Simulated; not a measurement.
Program: an electronic-structure code.

Input file:

```yaml
crystal:
  lattice:
    - [6.62, 0.0, 0.0]
    - [-4.965, 8.599632, 0.0]
    - [0.0, 0.0, 5.27614]
  atoms:
    - { symbol: Sc, position: [-0.00061603, 0.00063304, 0.00232655] }
    - { symbol: Sc, position: [0.1649761, 0.2216057, 0.50146506] }
    - { symbol: Sc, position: [-0.00021639, 0.33211621, 5.352e-05] }
    - { symbol: Sc, position: [0.16680204, 0.5550499, 0.50330163] }
    - { symbol: Sc, position: [0.00046064, 0.66648521, 0.00365941] }
    - { symbol: Sc, position: [0.16778627, 0.88919094, 0.50609535] }
    - { symbol: Sc, position: [0.50286482, 0.00056187, 0.00172996] }
    - { symbol: Sc, position: [0.66834315, 0.22150477, 0.50086127] }
    - { symbol: Sc, position: [0.50008302, 0.33299977, -0.00296825] }
    - { symbol: Sc, position: [0.66729148, 0.55570728, 0.49941495] }
    - { symbol: Sc, position: [0.50086572, 0.66709277, -0.0001366] }
    - { symbol: Sc, position: [0.66802353, 0.89006201, 0.50315215] }
    - { symbol: H, position: [0.83400736, 0.11104884, 0.75180451] }
basis:
  ecutwfc: 420.0
kpoints:
  mp_grid: { grid: [3, 2, 3] }
hamiltonian:
  xc: pbesol
scf:
  occupations: { method: gaussian, width: 0.1 }
  lower_state_search: "off"
  max_iter: 63
neb:
  images: 4
  f_tol: 0.05
  max_iterations: 8
  order_check: false
  climbing: false
  final_atoms:
    - { symbol: Sc, position: [-0.00018307, 0.00135432, -0.00099298] }
    - { symbol: Sc, position: [0.16508301, 0.22226489, 0.49985377] }
    - { symbol: Sc, position: [5.5e-06, 0.33277471, 0.00168571] }
    - { symbol: Sc, position: [0.16714351, 0.55581414, 0.49833948] }
    - { symbol: Sc, position: [0.00075365, 0.66723409, -0.00200343] }
    - { symbol: Sc, position: [0.16802295, 0.88989281, 0.49540603] }
    - { symbol: Sc, position: [0.50319007, 0.00141055, 9.677e-05] }
    - { symbol: Sc, position: [0.66848291, 0.22229568, 0.50089822] }
    - { symbol: Sc, position: [0.50027671, 0.33378251, 0.00459316] }
    - { symbol: Sc, position: [0.66747389, 0.55643838, 0.50212446] }
    - { symbol: Sc, position: [0.50114723, 0.66785586, 0.00182886] }
    - { symbol: Sc, position: [0.66835738, 0.89092334, 0.49834048] }
```

Command:

```bash
$ dft run input.yaml --threads 2 --pin off --max-ram 5120MiB --backend cpu --events-out ev --progress --plain --runs-dir out
```

Question: What happens when this is run?

Answer: The program refused the input.

```
Error: invalid value for `neb.final_atoms`: lists 12 atoms but crystal.atoms has 13 — the final endpoint must contain the same atoms in the same order
```

The PBEsol path search behind this (13 atoms in its input) lasted 0.03 s of wall time on 2 threads of Intel Xeon Platinum 8488C (Sapphire Rapids). The host was shared, so the time is rough. The program was a development build.
